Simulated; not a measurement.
Valence configurations of Es3+ (all share [Rn]). All-electron calculation, scalar-relativistic Kohn-Sham, r2SCAN, spin-unpolarised, spherical densities, finite nucleus; meta-GGA in the generalised Kohn-Sham scheme; Fermi nuclear charge, rms radius 5.85 fm (estimated from 0.836 A^(1/3) + 0.57 fm). Program: a radial shooting solver on a logarithmic mesh with Libxc functionals. Energies are relative to 5f10; eigenvalues in eV.

[
 {"valence": "5f10", "E (eV)": "0.000", "e(5f)": "-33.817", "e(6d)": "-", "e(7p)": "-", "e(7s)": "-"},
 {"valence": "5f9.5 7p0.5", "E (eV)": "9.432", "e(5f)": "-38.035", "e(6d)": "-", "e(7p)": "-17.941", "e(7s)": "-"},
 {"valence": "5f9 6d1", "E (eV)": "12.461", "e(5f)": "-38.595", "e(6d)": "-24.707", "e(7p)": "-", "e(7s)": "-"},
 {"valence": "5f9.5 7s0.5", "E (eV)": "5.885", "e(5f)": "-37.254", "e(6d)": "-", "e(7p)": "-", "e(7s)": "-24.539"},
 {"valence": "5f8.5 7s1.5", "E (eV)": "20.870", "e(5f)": "-44.302", "e(6d)": "-", "e(7p)": "-", "e(7s)": "-27.075"},
 {"valence": "5f7.5 7s0.5 7p2", "E (eV)": "58.034", "e(5f)": "-54.588", "e(6d)": "-", "e(7p)": "-22.002", "e(7s)": "-30.465"},
 {"valence": "5f9 7p1", "E (eV)": "20.248", "e(5f)": "-42.286", "e(6d)": "-", "e(7p)": "-19.203", "e(7s)": "-"},
 {"valence": "5f8 6d1 7s1", "E (eV)": "29.038", "e(5f)": "-45.697", "e(6d)": "-27.923", "e(7p)": "-", "e(7s)": "-26.834"},
 {"valence": "5f7.5 6d0.5 7p2", "E (eV)": "56.788", "e(5f)": "-53.465", "e(6d)": "-32.310", "e(7p)": "-21.593", "e(7s)": "-"},
 {"valence": "5f7.5 7s1.5 7p1", "E (eV)": "49.510", "e(5f)": "-53.119", "e(6d)": "-", "e(7p)": "-21.259", "e(7s)": "-29.890"}
]

NIST lists [Rn] 5f10 as the ground configuration; this level of theory agrees among the configurations tried. The energies are those of spherical spin-averaged densities, not of single terms.

Time and hardware: 10 timed runs behind this took 0.18 to 0.22 s of wall time each (median 0.2 s), on one thread (processor not recorded).
